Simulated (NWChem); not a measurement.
|  | SMILES | formula | geometry optimised at |
|---|---|---|---|
| A | FC1=C(Cl)CC1 | C4H4ClF | PBE-D3(BJ)/def2-SVP |
| B | [CH3][Al]([I])[OH] | CH4AlIO | PBE0/def2-SVP |
| C | [PH2][AlH][PH2] | AlP2H5 | PBE0/def2-SVP |
| D | [SH][Pb][SH] | PbH2S2, singlet | PBE0/def2-SVP |

Question: Rank by dipole moment, lowest first, as NWChem gives it at r2SCAN0/def2-SVP; def2 core potentials past Kr. Flexible species stand in one conformer each, which need not be the lowest.

Answer: B (0.93 D), C (1.77 D), A (2.26 D), D (3.39 D)
